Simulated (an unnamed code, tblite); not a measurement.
Forces on InMe2(NH2) (C2H8InN) at its PBE0-D4/def2-SVP geometry. Total charge 0; singlet.

In the def2 sets In takes a core potential; there is no spin–orbit coupling. The xTB rows come from tblite.

GFN1-xTB (tblite), largest force 1.05 eV/Å:

```xyz
12
positions Å, forces eV/Å
C    -1.454    1.429   -0.603   -0.570    0.550   -0.181
C     0.274   -1.205    1.730    0.056   -0.455    0.674
In    0.061   -0.012   -0.059   -0.169    0.031    0.160
N     1.515   -0.286   -1.446    0.753   -0.140   -0.719
H    -1.337    1.735   -1.652   -0.137   -0.013    0.298
H    -1.369    2.321    0.036   -0.097   -0.165   -0.222
H    -2.460    1.006   -0.464    0.206    0.191   -0.094
H     1.258   -1.695    1.753   -0.300    0.089    0.109
H    -0.506   -1.981    1.756    0.244    0.144    0.084
H     0.164   -0.582    2.630    0.069   -0.241   -0.162
H     1.555    0.187   -2.341    0.081   -0.154    0.173
H     2.301   -0.918   -1.341   -0.137    0.163   -0.119
```

GFN2-xTB (tblite), largest force 0.94 eV/Å:

```
C -0.661 0.637 -0.207
C 0.062 -0.527 0.779
In 0.614 -0.115 -0.586
N -0.111 0.023 0.106
H -0.032 -0.094 0.304
H -0.045 -0.236 -0.191
H 0.268 0.133 -0.048
H -0.287 0.148 -0.010
H 0.228 0.207 0.018
H 0.037 -0.188 -0.237
H 0.073 -0.158 0.184
H -0.147 0.171 -0.113
```

PBE-D4/def2-TZVP (unnamed code), largest force 0.18 eV/Å:

```
C -0.105 0.123 -0.068
C 0.041 -0.113 0.132
In -0.127 0.025 0.122
N 0.090 -0.016 -0.087
H 0.000 -0.021 0.057
H 0.001 -0.055 -0.031
H 0.065 0.010 -0.003
H -0.055 0.031 -0.009
H 0.042 0.049 -0.008
H 0.004 -0.024 -0.065
H -0.017 0.053 -0.071
H 0.059 -0.062 0.031
```

Wall-clock times with 12 atoms in the input: PBE-D4/def2-TZVP single point in the unnamed code, 3.4 s on 2 threads, on Arm Neoverse V2. The times give a sense of scale. The hosts were shared, so the times are rough. The unnamed code was a development build.
